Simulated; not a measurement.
Consider the hydrogenolysis of a Ga–C bond: `[CH3][Ga]([F])[SH]` + H₂ → `[F][GaH][SH]` + CH₄.

Computed with an electronic-structure code on PBE0-D4/def2-TZVP structures; ΔE is electronic, products minus reactants. CBS: MP2 limit from def2 TZ/QZ plus the TZ coupled-cluster correction, frozen cores. This one scheme is used for every species. Functionals use def2-TZVPP. For Ga outer-core shells are correlated without core-valence functions, which leaves a few kJ/mol of doubt a bond. Scalar relativity is left out up to krypton. One conformer a species, not always the lowest.

CCSD(T)/CBS gives -5.4 kcal/mol.

(1) Another level gave -6.4 kcal/mol. Which?
A. HF/def2-TZVPP
B. MP2/def2-TZVPP
C. LC-ωPBE/def2-TZVPP
D. RPA@PBE/def2-TZVPP

(2) What do rigid-rotor, harmonic-oscillator terms from PBE0-D4/def2-TZVP frequencies (298.15 K, 1 bar) make of the CCSD(T)/CBS value? (Best estimate.)

Largest T1 diagnostic among the species: 0.014.

Results:

(1) D. RPA@PBE/def2-TZVPP -6.4, LC-ωPBE -8.1, MP2/def2-TZVPP -4.9, HF/def2-TZVPP -12.1 kcal/mol.

(2) The program gave: ΔZPE = +3.5 kcal/mol, ΔH = -3.0 kcal/mol, ΔS = -1 J/(mol·K), ΔG = -2.9 kcal/mol. Modes under 50 cm⁻¹ make the entropy rough.

At CCSD(T), def2-SVP lies −3.9 kcal/mol from the extrapolated value and def2-TZVPP −0.9 kcal/mol. From BLYP to BHLYP (50 % exact exchange), in def2-TZVPP and without D4, ΔE moves by −1.3 kcal/mol.

CCSD(T)/CBS has its own doubt, a few kJ/mol and more with outer-core shells, so smaller differences from it don't rank the levels.

Wall times of runs on species here (2 to 8 atoms): PBE0-D4/def2-TZVPP single point (4 runs), 0.05 to 3.1 s each; LC-wPBE/def2-TZVPP single point (2 runs), 2.2 to 3.2 s each; PBE0-D4/def2-TZVP relaxation (4 runs), 0.15 to 90 s each; PBE0-D4/def2-TZVP vibrational analysis (4 runs), 0.15 to 93 s each. They ran on 2 to 4 threads of Arm Neoverse V1 (where recorded). Some hosts were shared, and the program was a development build.
